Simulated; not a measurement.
Total energies of WS2(NMe2)2 (C4H12N2S2W) from the program at PBE-D4/def2-TZVP, gas phase (1 Eh = 27.2114 eV = 2625.5 kJ/mol). The reference geometry is relaxed at PBE-D4/def2-SVP.

```csv
atom,x (Å),y (Å),z (Å)
W1,-0.753,0.308,-1.064
S2,-0.032,1.497,-2.726
S3,-2.812,-0.322,-1.308
N4,-0.610,1.359,0.580
C5,-1.567,1.391,1.678
C6,0.588,2.148,0.843
H7,-1.123,0.972,2.612
H8,-2.471,0.809,1.424
H9,-1.873,2.441,1.896
H10,1.283,2.112,-0.018
H11,0.323,3.217,1.020
H12,1.126,1.774,1.745
N13,0.388,-1.273,-0.889
C14,-0.040,-2.411,-0.082
C15,1.736,-1.426,-1.420
H16,-0.017,-3.348,-0.685
H17,-1.075,-2.269,0.285
H18,0.630,-2.553,0.798
H19,2.005,-0.563,-2.056
H20,2.486,-1.509,-0.598
H21,1.809,-2.354,-2.034
```

| state | geometry | energy (Eh) |
| --- | --- | --- |
| charge 0 singlet | reference | -1132.30139 |
| charge 1 doublet | reference | -1132.02029 |
| charge 1 doublet | relaxed at PBE-D4/def2-SVP | -1132.02285 |
| charge -1 doublet | reference | -1132.32844 |
| charge -1 doublet | relaxed at PBE-D4/def2-SVP | -1132.33911 |

In the def2 sets W takes a core potential; there is no spin–orbit coupling.

Question: Work out the vertical ionisation energy to the doublet.

Answer: E(charge 1 doublet) − E(charge 0 singlet) = -1132.02029 − (-1132.30139) = 0.28110 Eh = 7.65 eV. For comparison, −ε of the highest occupied level is 5.37 eV at this level, 2.28 eV less.

Question: Work out the vertical electron affinity, to the doublet.

Answer: E(charge 0 singlet) − E(charge -1 doublet) = -1132.30139 − (-1132.32844) = 0.02705 Eh = 0.74 eV. The basis lacks diffuse functions, which makes affinities too small.

Question: Give the fundamental gap IE − EA, the Mulliken electronegativity (IE + EA)/2 and the hardness (IE − EA)/2.

Answer: From the values in Eh: IE − EA = 0.28110 − 0.02705 = 0.25405 Eh = 6.91 eV; (IE + EA)/2 = 4.19 eV; (IE − EA)/2 = 3.46 eV. The HOMO–LUMO gap of the same run is 2.28 eV, 4.63 eV smaller than the fundamental gap.

Question: How much does the charge 1 doublet relax, and what is the adiabatic ionisation energy?

Answer: Relaxation: -1132.02029 − (-1132.02285) = 0.00256 Eh = 0.07 eV. Adiabatic ionisation energy: 0.27854 Eh = 7.58 eV, without zero-point energy. 

Question: How much does the charge -1 doublet relax, and what is the adiabatic electron affinity?

Answer: Relaxation: -1132.32844 − (-1132.33911) = 0.01067 Eh = 0.29 eV. Adiabatic electron affinity: 0.03772 Eh = 1.03 eV, without zero-point energy. 

At PBE-D4/def2-TZVP the highest occupied level of the charge -1 doublet lies above zero (up to 1.71 eV). By energy differences its removal costs 0.74 eV (vertical, to the charge 0 singlet, at PBE-D4/def2-TZVP); self-interaction error and the lack of diffuse functions both raise the level. At PBE-D4/def2-TZVP the highest occupied level of the relaxed charge -1 doublet lies above zero (up to 0.73 eV). By energy differences its removal costs 1.03 eV (each at its own geometry, to the charge 0 singlet, at PBE-D4/def2-TZVP); self-interaction error and the lack of diffuse functions both raise the level.

Cost: 5 timed runs behind this (PBE-D4/def2-TZVP single point; inputs of 21 atoms) needed 4.6 to 7.5 s of wall time each (median 6.5 s), on one NVIDIA H100 GPU, with 2 threads of AMD EPYC 7R13. Launch command: `dft run in.yaml --threads 2 --pin off --events-out ev --progress --plain --max-ram 20480MiB --backend cuda --devices 0, --max-vram 18GiB`. The hosts and some GPUs were shared, and the program was a development build.
